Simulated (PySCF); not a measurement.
PySCF input for Al(H)2(Me)(AsH3) (CH8AlAs), SMILES [AsH3].[AlH2][CH3] (of its parts, which are bonded in the computed structure), neutral, multiplicity 1, PBE/def2-TZVP. The structure is a stationary point at PBE0-D3(BJ)/def2-SVP.

```python
import numpy as np
from pyscf import gto, scf, dft, lo
from pyscf.data import radii
from pyscf.prop.polarizability import rks as pol

mol = gto.M(
    atom='''
    Al    0.78203245   -1.38295051   -0.00000000
    H     1.60272334   -1.23260088    1.37068914
    H     1.60272335   -1.23260088   -1.37068912
    C    -0.93072508   -2.36442129   -0.00000000
    H    -0.73281005   -3.45087384    0.00000000
    H    -1.54431544   -2.15719694   -0.89225982
    H    -1.54431545   -2.15719694    0.89225982
    As   -0.09101151    1.11766689   -0.00000000
    H    -0.94499259    1.63956117    1.13309069
    H    -0.94499258    1.63956117   -1.13309069
    H     0.92728799    2.23322413    0.00000001
    ''',
    basis='def2-TZVP',
    charge=0,
    spin=0,
    symmetry=True,
    max_memory=1600,
    verbose=4,
)
mf = dft.RKS(mol, xc='pbe').density_fit(auxbasis='def2-universal-jkfit')
mf.grids.level = 3
mf.conv_tol = 1e-10
mf.max_cycle = 100
mf.kernel()
mf.analyze()

# [left out here: the lines that compute and print the populations, bond orders and multipoles]
```

It prints:

```
PySCF version 2.14.0

[INPUT] verbose = 4
[INPUT] num. atoms = 11
[INPUT] num. electrons = 60
[INPUT] charge = 0
[INPUT] spin (= nelec alpha-beta = 2S) = 0
[INPUT] symmetry True subgroup None
[INPUT] Mole.unit = angstrom
[INPUT] Symbol           X                Y                Z      unit          X                Y                Z       unit  Magmom
[INPUT]  1 Al     0.782032450000  -1.382950510000   0.000000000000 AA    1.477827151023  -2.613397707728   0.000000000000 Bohr   0.0
[INPUT]  2 H      1.602723340000  -1.232600880000   1.370689140000 AA    3.028708166048  -2.329278084098   2.590227076516 Bohr   0.0
[INPUT]  3 H      1.602723350000  -1.232600880000  -1.370689120000 AA    3.028708184945  -2.329278084098  -2.590227038721 Bohr   0.0
[INPUT]  4 C     -0.930725080000  -2.364421290000   0.000000000000 AA   -1.758815498464  -4.468108681191   0.000000000000 Bohr   0.0
[INPUT]  5 H     -0.732810050000  -3.450873840000   0.000000000000 AA   -1.384810295829  -6.521206448026   0.000000000000 Bohr   0.0
[INPUT]  6 H     -1.544315440000  -2.157196940000  -0.892259820000 AA   -2.918333231537  -4.076511413350  -1.686126691754 Bohr   0.0
[INPUT]  7 H     -1.544315450000  -2.157196940000   0.892259820000 AA   -2.918333250434  -4.076511413350   1.686126691754 Bohr   0.0
[INPUT]  8 As    -0.091011510000   1.117666890000   0.000000000000 AA   -0.171986828083   2.112084320594   0.000000000000 Bohr   0.0
[INPUT]  9 H     -0.944992590000   1.639561170000   1.133090690000 AA   -1.785777184843   3.098321575771   2.141231078394 Bohr   0.0
[INPUT] 10 H     -0.944992580000   1.639561170000  -1.133090690000 AA   -1.785777165946   3.098321575771  -2.141231078394 Bohr   0.0
[INPUT] 11 H      0.927287990000   2.233224130000   0.000000010000 AA    1.752320339698   4.220181980470   0.000000018897 Bohr   0.0

nuclear repulsion = 234.198701176879
point group symmetry = Cs
symmetry origin: [ 3.46449780e-09 -3.14954699e-10  9.44863064e-10]
[...]
MO #101 (A" #34), energy= 1.48611974915687 occ= 0
MO #102 (A" #35), energy= 1.51512667401419 occ= 0
MO #103 (A' #68), energy= 1.53860715232767 occ= 0
MO #104 (A" #36), energy= 1.65942226381399 occ= 0
MO #105 (A' #69), energy= 1.66383368695897 occ= 0
MO #106 (A' #70), energy= 1.69254136931964 occ= 0
MO #107 (A" #37), energy= 1.71407625758322 occ= 0
MO #108 (A' #71), energy= 1.74964332422277 occ= 0
MO #109 (A" #38), energy= 1.81497647680827 occ= 0
MO #110 (A' #72), energy= 1.82311707867288 occ= 0
MO #111 (A" #39), energy= 1.83841404237084 occ= 0
MO #112 (A' #73), energy= 1.85261018392055 occ= 0
MO #113 (A' #74), energy= 1.85886800402694 occ= 0
MO #114 (A" #40), energy= 1.87738576783695 occ= 0
MO #115 (A' #75), energy= 1.88924438124869 occ= 0
MO #116 (A" #41), energy= 1.99971487635846 occ= 0
MO #117 (A' #76), energy= 2.01705094797735 occ= 0
MO #118 (A" #42), energy= 2.03858694978862 occ= 0
MO #119 (A' #77), energy= 2.0597182346804 occ= 0
MO #120 (A' #78), energy= 2.0676321580158 occ= 0
MO #121 (A' #79), energy= 2.10487023324222 occ= 0
MO #122 (A" #43), energy= 2.12984689739068 occ= 0
MO #123 (A' #80), energy= 2.14179139872197 occ= 0
MO #124 (A" #44), energy= 2.18125596645958 occ= 0
MO #125 (A' #81), energy= 2.20285064905704 occ= 0
MO #126 (A' #82), energy= 2.27729998801436 occ= 0
MO #127 (A" #45), energy= 2.29768528727843 occ= 0
MO #128 (A' #83), energy= 2.31414092347001 occ= 0
MO #129 (A" #46), energy= 2.31470971492883 occ= 0
MO #130 (A' #84), energy= 2.34595464324716 occ= 0
MO #131 (A" #47), energy= 2.37296168279097 occ= 0
MO #132 (A' #85), energy= 2.42584619912759 occ= 0
MO #133 (A' #86), energy= 2.45009119345476 occ= 0
MO #134 (A' #87), energy= 2.53043667453699 occ= 0
MO #135 (A" #48), energy= 2.54015848756203 occ= 0
MO #136 (A' #88), energy= 2.62004612281183 occ= 0
MO #137 (A' #89), energy= 2.65218820626308 occ= 0
MO #138 (A" #49), energy= 2.74426511013764 occ= 0
MO #139 (A' #90), energy= 2.81244525959694 occ= 0
MO #140 (A" #50), energy= 2.86462030941313 occ= 0
MO #141 (A' #91), energy= 2.87129831637028 occ= 0
MO #142 (A" #51), energy= 2.98336953942014 occ= 0
MO #143 (A' #92), energy= 2.99089524182155 occ= 0
MO #144 (A' #93), energy= 3.07388906009545 occ= 0
MO #145 (A" #52), energy= 3.07778725677066 occ= 0
MO #146 (A' #94), energy= 3.09028527762012 occ= 0
MO #147 (A' #95), energy= 3.17239346151559 occ= 0
MO #148 (A" #53), energy= 3.20747595393874 occ= 0
MO #149 (A' #96), energy= 3.21485981064496 occ= 0
MO #150 (A" #54), energy= 3.25010466555401 occ= 0
MO #151 (A' #97), energy= 3.39755286312974 occ= 0
MO #152 (A" #55), energy= 3.39836751477912 occ= 0
MO #153 (A' #98), energy= 3.46605352083711 occ= 0
MO #154 (A" #56), energy= 3.48684802526119 occ= 0
MO #155 (A' #99), energy= 3.51635803965359 occ= 0
MO #156 (A" #57), energy= 4.14466298321186 occ= 0
MO #157 (A' #100), energy= 4.17333045011612 occ= 0
MO #158 (A' #101), energy= 4.25632931876487 occ= 0
MO #159 (A' #102), energy= 5.88357392437961 occ= 0
MO #160 (A' #103), energy= 7.68742831563822 occ= 0
MO #161 (A" #58), energy= 9.15454253369359 occ= 0
MO #162 (A' #104), energy= 9.28463831114639 occ= 0
MO #163 (A' #105), energy= 9.36942995657533 occ= 0
MO #164 (A' #106), energy= 21.914606607049 occ= 0
 ** Mulliken pop on meta-lowdin orthogonal AOs  **
 ** Mulliken pop  **
pop of  0 Al 1s           1.99997
pop of  0 Al 2s           1.99953
pop of  0 Al 3s           0.97164
pop of  0 Al 4s           0.00273
pop of  0 Al 5s           0.00021
pop of  0 Al 2px          1.99972
pop of  0 Al 2py          1.99965
pop of  0 Al 2pz          1.99973
pop of  0 Al 3px          0.58824
pop of  0 Al 3py          0.33962
pop of  0 Al 3pz          0.76733
pop of  0 Al 4px          0.00577
pop of  0 Al 4py          0.00420
pop of  0 Al 4pz          0.00534
pop of  0 Al 5px          0.00035
pop of  0 Al 5py          0.00042
pop of  0 Al 5pz          0.00037
pop of  0 Al 6px          0.00021
pop of  0 Al 6py          0.00016
pop of  0 Al 6pz          0.00017
pop of  0 Al 3dxy         0.00205
pop of  0 Al 3dyz         0.00175
pop of  0 Al 3dz^2        0.00618
pop of  0 Al 3dxz         0.00533
pop of  0 Al 3dx2-y2      0.00338
pop of  0 Al 4dxy         0.00063
pop of  0 Al 4dyz         0.00066
pop of  0 Al 4dz^2        0.00050
pop of  0 Al 4dxz         0.00117
pop of  0 Al 4dx2-y2      0.00101
pop of  0 Al 4f-3         0.00051
pop of  0 Al 4f-2         0.00004
pop of  0 Al 4f-1         0.00005
pop of  0 Al 4f+0         0.00025
pop of  0 Al 4f+1         0.00089
pop of  0 Al 4f+2         0.00016
pop of  0 Al 4f+3         0.00026
pop of  1 H 1s            1.14415
pop of  1 H 2s            0.00069
pop of  1 H 3s            0.00078
pop of  1 H 2px           0.00057
pop of  1 H 2py           0.00002
pop of  1 H 2pz           0.00148
pop of  2 H 1s            1.14415
pop of  2 H 2s            0.00069
pop of  2 H 3s            0.00078
pop of  2 H 2px           0.00057
pop of  2 H 2py           0.00002
pop of  2 H 2pz           0.00148
pop of  3 C 1s            1.99985
pop of  3 C 2s            1.09290
pop of  3 C 3s            0.00115
pop of  3 C 4s            0.00289
pop of  3 C 5s            0.00029
pop of  3 C 2px           1.24476
pop of  3 C 2py           1.17259
pop of  3 C 2pz           1.11768
pop of  3 C 3px           0.00195
pop of  3 C 3py           0.00171
pop of  3 C 3pz           0.00139
pop of  3 C 4px           0.00008
pop of  3 C 4py           0.00027
pop of  3 C 4pz           0.00031
pop of  3 C 3dxy          0.00018
pop of  3 C 3dyz          0.00020
pop of  3 C 3dz^2         0.00055
pop of  3 C 3dxz          0.00058
pop of  3 C 3dx2-y2       0.00025
pop of  3 C 4dxy          0.00005
pop of  3 C 4dyz          0.00002
pop of  3 C 4dz^2         0.00011
pop of  3 C 4dxz          0.00053
pop of  3 C 4dx2-y2       0.00039
pop of  3 C 4f-3          0.00048
pop of  3 C 4f-2          0.00002
pop of  3 C 4f-1          0.00022
pop of  3 C 4f+0          0.00001
pop of  3 C 4f+1          0.00098
pop of  3 C 4f+2          0.00001
pop of  3 C 4f+3          0.00008
pop of  4 H 1s            0.86600
pop of  4 H 2s            0.00312
pop of  4 H 3s            0.00207
pop of  4 H 2px           0.00029
pop of  4 H 2py           0.00049
pop of  4 H 2pz           0.00005
pop of  5 H 1s            0.87557
pop of  5 H 2s            0.00348
pop of  5 H 3s            0.00209
pop of  5 H 2px           0.00030
pop of  5 H 2py           0.00015
pop of  5 H 2pz           0.00035
pop of  6 H 1s            0.87557
pop of  6 H 2s            0.00348
pop of  6 H 3s            0.00209
pop of  6 H 2px           0.00030
pop of  6 H 2py           0.00015
pop of  6 H 2pz           0.00035
pop of  7 As 1s           1.99997
pop of  7 As 2s           1.99962
pop of  7 As 3s           1.99872
pop of  7 As 4s           1.48728
pop of  7 As 5s           0.00264
pop of  7 As 6s           0.00142
pop of  7 As 2px          1.99997
pop of  7 As 2py          1.99997
pop of  7 As 2pz          1.99997
pop of  7 As 3px          1.99976
pop of  7 As 3py          1.99978
pop of  7 As 3pz          1.99976
pop of  7 As 4px          1.00108
pop of  7 As 4py          1.29522
pop of  7 As 4pz          0.96801
pop of  7 As 5px          0.00982
pop of  7 As 5py          0.00570
pop of  7 As 5pz          0.01037
pop of  7 As 6px          0.00310
pop of  7 As 6py          0.00125
pop of  7 As 6pz          0.00337
pop of  7 As 3dxy         1.99940
pop of  7 As 3dyz         1.99951
pop of  7 As 3dz^2        1.99945
pop of  7 As 3dxz         1.99937
pop of  7 As 3dx2-y2      1.99953
pop of  7 As 4dxy         0.00424
pop of  7 As 4dyz         0.00257
pop of  7 As 4dz^2        0.00177
pop of  7 As 4dxz         0.00400
pop of  7 As 4dx2-y2      0.00119
pop of  7 As 5dxy         0.00094
pop of  7 As 5dyz         0.00052
pop of  7 As 5dz^2        0.00038
pop of  7 As 5dxz         0.00073
pop of  7 As 5dx2-y2      0.00026
pop of  7 As 6dxy         0.00001
pop of  7 As 6dyz         0.00001
pop of  7 As 6dz^2        0.00002
pop of  7 As 6dxz         0.00003
pop of  7 As 6dx2-y2      0.00001
pop of  7 As 4f-3         0.00033
pop of  7 As 4f-2         0.00020
pop of  7 As 4f-1         0.00020
pop of  7 As 4f+0         0.00003
pop of  7 As 4f+1         0.00089
pop of  7 As 4f+2         0.00001
pop of  7 As 4f+3         0.00032
pop of  8 H 1s            0.96280
pop of  8 H 2s            0.00603
pop of  8 H 3s            0.00077
pop of  8 H 2px           0.00107
pop of  8 H 2py           0.00052
pop of  8 H 2pz           0.00180
pop of  9 H 1s            0.96280
pop of  9 H 2s            0.00603
pop of  9 H 3s            0.00077
pop of  9 H 2px           0.00107
pop of  9 H 2py           0.00052
pop of  9 H 2pz           0.00180
pop of  10 H 1s           0.95716
pop of  10 H 2s           0.00608
pop of  10 H 3s           0.00075
pop of  10 H 2px          0.00147
pop of  10 H 2py          0.00182
pop of  10 H 2pz          0.00008
 [note: PySCF takes these on meta-Lowdin orbitals]
 ** Mulliken atomic charges  **
charge of    0Al =      0.28984
charge of    1H =     -0.14769
charge of    2H =     -0.14769
charge of    3C =     -0.64248
charge of    4H =      0.12798
charge of    5H =      0.11805
charge of    6H =      0.11805
charge of    7As =      0.19728
charge of    8H =      0.02701
charge of    9H =      0.02701
charge of   10H =      0.03264
Dipole moment(X, Y, Z, Debye): -1.67565,  3.03301,  0.00000
Mulliken charges [ 0.2549 -0.1293 -0.1293 -0.5882  0.1301  0.123   0.123  -0.0457  0.086
  0.086   0.0894] spin [0. 0. 0. 0. 0. 0. 0. 0. 0. 0. 0.]
lowdin charges [-0.17   -0.1075 -0.1075 -0.5294  0.1383  0.1303  0.1303  0.5141 -0.0008
 -0.0008  0.0031] spin [0. 0. 0. 0. 0. 0. 0. 0. 0. 0. 0.]
meta_lowdin charges [ 0.2898 -0.1477 -0.1477 -0.6425  0.128   0.1181  0.1181  0.1973  0.027
  0.027   0.0326] spin [0. 0. 0. 0. 0. 0. 0. 0. 0. 0. 0.]
IAO charges [ 0.4645 -0.203  -0.203  -0.7996  0.1554  0.1459  0.1459  0.27    0.0059
  0.0059  0.0121] spin [0. 0. 0. 0. 0. 0. 0. 0. 0. 0. 0.]
bond order Al1-H2: Mayer 0.919, Wiberg (Lowdin) 0.910
bond order Al1-H3: Mayer 0.919, Wiberg (Lowdin) 0.910
bond order Al1-C4: Mayer 0.951, Wiberg (Lowdin) 1.189
bond order Al1-H5: Mayer 0.019, Wiberg (Lowdin) 0.111
bond order C4-H5: Mayer 0.942, Wiberg (Lowdin) 0.887
bond order Al1-H6: Mayer 0.014, Wiberg (Lowdin) 0.106
bond order C4-H6: Mayer 0.946, Wiberg (Lowdin) 0.898
bond order Al1-H7: Mayer 0.014, Wiberg (Lowdin) 0.106
bond order C4-H7: Mayer 0.946, Wiberg (Lowdin) 0.898
bond order Al1-As8: Mayer 0.468, Wiberg (Lowdin) 0.931
bond order As8-H9: Mayer 0.939, Wiberg (Lowdin) 0.991
bond order As8-H10: Mayer 0.939, Wiberg (Lowdin) 0.991
bond order As8-H11: Mayer 0.944, Wiberg (Lowdin) 0.991
dipole / D [-1.6756  3.033   0.    ] traceless quadrupole (Buckingham) / D A [[-2.9236  0.7098 -0.    ]
 [ 0.7098  4.5068 -0.    ]
 [-0.     -0.     -1.5832]]
ESP charges [ 0.674  -0.3004 -0.3004 -0.6098  0.1319  0.1074  0.1074  0.0576  0.0449
  0.0449  0.0424]
Isotropic polarizability 79.9794797643
Polarizability anisotropy 23.0997305243
 [note: both in bohr^3; PySCF takes this anisotropy from the diagonal elements only, leaving out the xy element of -1.80, so the rotation-invariant value is slightly larger]
```

Self-consistency was reached.
